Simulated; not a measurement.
## Molecular dynamics of FGe$_{2}$H$_{5}$

The input (input.yaml):

```yaml
crystal:
  periodic: [false, false, false]
  atoms:
    - { symbol: Ge, position_ang: [0.061415, -0.044295, 0.003365] }
    - { symbol: H, position_ang: [0.55727, -0.188851, 1.444679] }
    - { symbol: H, position_ang: [1.197567, 0.414745, -0.91494] }
    - { symbol: F, position_ang: [-1.088103, 1.265559, 0.026646] }
    - { symbol: Ge, position_ang: [-1.140614, -1.983713, -0.819765] }
    - { symbol: H, position_ang: [-2.306102, -2.304429, 0.117213] }
    - { symbol: H, position_ang: [-1.674273, -1.704792, -2.225482] }
    - { symbol: H, position_ang: [-0.19006, -3.184424, -0.871315] }
basis:
  gaussian: { orbitals: def2-SVP }
hamiltonian:
  xc: { name: BHLYP }
  dispersion: d4
md:
  timestep: 2.5
  n_steps: 40
  ensemble: nvt_langevin
  temperature: 500.0
  initial_velocities: maxwell_boltzmann
  seed: 844836
  friction: 0.01
```

Command:

```bash
$ dft run input.yaml --threads 2 --pin off --max-ram 3072MiB --backend cpu --events-out ev --progress --plain --runs-dir out
```

It starts from a relaxed structure.

Output, in part (step lines, the closing report, with atoms numbered from 0):

```
md step     0: t =     0.00 fs  T =   437.5 K  F+E_penalty+E_count = -115817.18210740 eV  E_kin = 0.452410 eV  (25 SCF iters)
[... lines left out ...]
Total energy: -115816.96862316 eV, -4256.1950933404 hartree
Atom 0 at     0.201754     0.040469    -0.238613 Å, force    -0.670494     0.574843    -0.055350 eV/Å
Atom 1 at     0.815475    -0.064430     1.130030 Å, force     0.259275    -0.139034     0.391218 eV/Å
Atom 2 at     1.222339     0.408759    -1.298969 Å, force     0.186425     0.124759    -0.122854 eV/Å
Atom 3 at    -0.925971     1.386117    -0.094447 Å, force     0.396509    -0.125276    -0.114946 eV/Å
Atom 4 at    -1.328452    -1.665109    -0.915522 Å, force     0.236579    -0.841879     2.119948 eV/Å
Atom 5 at    -2.684042    -1.338418    -0.377321 Å, force    -0.623766     0.419548     0.165319 eV/Å
Atom 6 at    -1.379376    -1.760421    -2.348609 Å, force    -0.008405    -0.252465    -1.988598 eV/Å
Atom 7 at    -1.052543    -3.029021    -0.219833 Å, force     0.223877     0.239504    -0.394738 eV/Å
Dipole moment:     0.299801    -0.387483    -0.101363 e Å
```

The steps, from the saved trajectory:

```tsv
time (fs)	T (K)	potential energy less start (eV)
0	438	0.000
2.5	393	0.076
5	318	0.206
7.5	244	0.272
10	220	0.322
12.5	217	0.323
15	302	0.222
17.5	300	0.191
20	219	0.253
22.5	243	0.195
25	300	0.167
27.5	234	0.260
30	322	0.188
32.5	236	0.278
35	150	0.339
37.5	262	0.219
40	259	0.197
42.5	260	0.210
45	310	0.127
47.5	292	0.188
50	260	0.202
52.5	281	0.146
55	252	0.191
57.5	325	0.210
60	368	0.168
62.5	365	0.203
65	407	0.198
67.5	472	0.164
70	451	0.245
72.5	471	0.262
75	462	0.236
77.5	462	0.313
80	471	0.298
82.5	477	0.295
85	439	0.350
87.5	490	0.310
90	494	0.311
92.5	520	0.352
95	631	0.285
97.5	706	0.244
100	808	0.214
```

The run went to its last step. A step of 2.5 fs is long for free X–H stretches (periods near 10 fs) and can bias their spread and the temperature. A run of 0.1 ps of so small a system gives no equilibrium averages.

The same pairs are bonded in the first frame and the last. Pairs count as bonded within 1.25 times the sum of covalent radii (0.12 Å more for H–H).

Last frame:

```xyz
8
Properties=species:S:1:pos:R:3
Ge 0.202 0.041 -0.239
H 0.816 -0.064 1.130
H 1.222 0.409 -1.299
F -0.926 1.386 -0.094
Ge -1.329 -1.665 -0.915
H -2.684 -1.338 -0.377
H -1.379 -1.760 -2.349
H -1.052 -3.029 -0.220
```

The run took 69 s on 2 threads of Intel(R) Xeon(R) 6975P-C (Granite Rapids), with other jobs on the host, peak memory 0.26 GiB.
